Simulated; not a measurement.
Bh, configuration [Rn] 5f14 6d5 7s2 (the NIST ground configuration). All-electron calculation, scalar-relativistic Kohn-Sham, PBEsol, spin-polarised, spherical densities, finite nucleus; open shells are filled with parallel spins first (spin-orbit coupling, left out, can overturn this in heavy ions); Fermi nuclear charge, rms radius 5.97 fm (estimated from 0.836 A^(1/3) + 0.57 fm). Program: a radial shooting solver on a logarithmic mesh with Libxc functionals.

Normalised radial functions P(r) = r R(r), r in bohr:

| r | 5f down | 7s down |
|---|---|---|
| 0.001206 | 0.0000 | 0.0407 |
| 0.001949 | 0.0000 | 0.0490 |
| 0.003125 | 0.0000 | 0.0539 |
| 0.005011 | 0.0000 | 0.0498 |
| 0.008033 | 0.0002 | 0.0290 |
| 0.01298 | 0.0010 | -0.0145 |
| 0.02081 | 0.0052 | -0.0646 |
| 0.03337 | 0.0239 | -0.0688 |
| 0.05349 | 0.0934 | 0.0244 |
| 0.08645 | 0.2890 | 0.1069 |
| 0.1386 | 0.5915 | -0.0442 |
| 0.2222 | 0.5972 | -0.1209 |
| 0.3562 | -0.2019 | 0.1766 |
| 0.5757 | -1.1308 | -0.0266 |
| 0.9229 | -1.0208 | -0.2966 |
| 1.48 | -0.4132 | 0.2486 |
| 2.372 | -0.0793 | 0.6542 |
| 3.834 | -0.0059 | 0.4525 |
| 6.146 | -0.0001 | 0.1316 |
| 9.853 | 0.0000 | 0.0132 |

5f down: eigenvalue -35.506 eV, 1 radial node at r = 0.326 bohr, <r> = 0.827 bohr, 90 % of the charge inside 1.27 bohr. 7s down: eigenvalue -5.849 eV, 6 radial nodes at r = 0.0113, 0.0488, 0.126, 0.274, 0.562, 1.25 bohr, <r> = 3.00 bohr, 90 % of the charge inside 4.48 bohr.

Timing: the calculation behind this needed 0.49 s on one thread (processor not recorded).
